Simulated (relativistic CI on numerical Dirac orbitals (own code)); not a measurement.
**Energy levels of Ra I**

These numbers are calculated, not measured: Dirac-Coulomb-Breit CI, orbitals from a KLI potential per configuration, model QED (radiative potential, 1s self-energy scaled to tabulated hydrogen-like ionisation energies), valence Slater integrals scaled by 0.85, P86 correlation estimate, and configurations built on the next ion tied to the tabulated ionisation energy (semi-empirical) (own radial code, finite nucleus).

Configurations in the expansion (outside the closed core [Rn]): 7s², 7s7p, 7s6d, 7s8s, 6d7p, 7s8p, 7s7d, 7s8d, 7s9s, 7s7f, 7s8f, 6d², 7p², 7s5f, 7s9p, 7s6f, 7s5g, 6d7d, 7d², 6d8s, 7p7d. Levels of other configurations are missing.

```tsv
No.	Configuration	Term	J	E (eV)	%	Landé g	jj configuration (%)
1	7s²	¹S	0	0.0000	95		closed (95)
2	7s7p	³P°	0	1.3654	98		7s 7p1/2 (98)
3	7s7p	³P°	1	1.4775	95	1.485	7s 7p1/2 (78)
4	7s6d	³D	1	1.6928	100	0.499	7s 6d3/2 (100)
5	7s6d	³D	2	1.7045	99	1.166	7s 6d3/2 (65)
6	7s6d	³D	3	1.7250	100	1.334	7s 6d5/2 (100)
7	7s7p	³P°	2	1.7506	98	1.501	7s 7p3/2 (98)
8	7s6d	¹D	2	2.0555	87	1.002	7s 6d5/2 (58)
9	7s7p	¹P°	1	2.3392	79	1.013	7s 7p3/2 (68)
10	7s8s	³S	1	3.2077	99	2.000	7s 8s (99)
11	7s8s	¹S	0	3.3202	89		7s 8s (89)
12	6d7p‡	³F°	2	3.4333	77	0.743	6d3/2 7p1/2 (97)
13	7p²‡	³P	0	3.5869	42		7p1/2^2 (44)
14	6d7p‡	³F°	3	3.6159	95	1.089	6d5/2 7p1/2 (56)
15	6d7p‡	¹D°	2	3.6914	70	0.987	6d5/2 7p1/2 (39)
16	6d²‡	¹D	2	3.7261	42	1.078	6d3/2^2 (29)
17	7s8p	³P°	0	3.7396	95		7s 8p1/2 (95)
18	6d²‡	³P	1	3.7397	59	1.500	6d3/2 6d5/2 (59)
19	7s8p	³P°	1	3.7405	71	1.377	7s 8p1/2 (87)
20	6d²‡	³F	2	3.7566	97	0.679	6d3/2^2 (56)
21	6d²‡	³F	3	3.7662	100	1.084	6d3/2 6d5/2 (100)
22	6d²‡	³F	4	3.7889	99	1.250	6d5/2^2 (78)
23	6d7p‡	³F°	4	3.8029	98	1.251	6d5/2 7p3/2 (98)
24	7s8p	³P°	2	3.8097	87	1.466	7s 8p3/2 (87)
25	7s8p	¹P°	1	3.8354	57	1.071	7s 8p3/2 (81)
26	6d²‡	³P	2	3.8648	36	1.290	7s 7d3/2 (43)
27	7s7d	³D	1	3.8846	99	0.503	7s 7d3/2 (99)
28	7s7d	³D	2	3.8980	82	1.216	7s 7d5/2 (44)
29	7s7d	³D	3	3.9091	100	1.334	7s 7d5/2 (100)
30	6d7p‡	³D°	1	3.9569	86	0.573	6d3/2 7p1/2 (38)
```

Energies count from the lowest computed level; ° marks odd parity. Filled j subshells are mostly left out of the jj labels. ‡ marks configurations that were not tied to measured data.

The mean weight of the leading LS term, summed over parents, in these 30 levels is 84 %, and that of the leading jj configuration (from the same eigenvectors) 76 %.

Configurations that consist of the next ion and one excited electron were tied to the tabulated ionisation energy; Rydberg ones are usually within 1,000 to 3,000 cm⁻¹ and the lowest ones within about 6,000 (9,000 in d shells), while levels on excited terms of the next ion carry the error of that term, and the other configurations can be misplaced by 10,000 cm⁻¹ or more. Rates follow the energies as ν³ (E1, M1) or ν⁵ (E2), so rates, branching and lifetimes can be off by large factors. The fine structure of a lone outer electron comes out too small, for d and f at times inverted, and misplaced configurations move strength between like terms. 16 of the 16 excited levels that our extract of the measured tables holds in this range could be paired (the sources list more); they are missed by 1166 cm⁻¹ on average and 2569 at most, and levels without a partner can miss by more.

LS names give the leading component of a level, which can be under half, so a name can repeat, a term be missing and a line seem to break the LS rules.

Timing: the calculation behind this needed 5.9 s on one thread (processor not recorded).
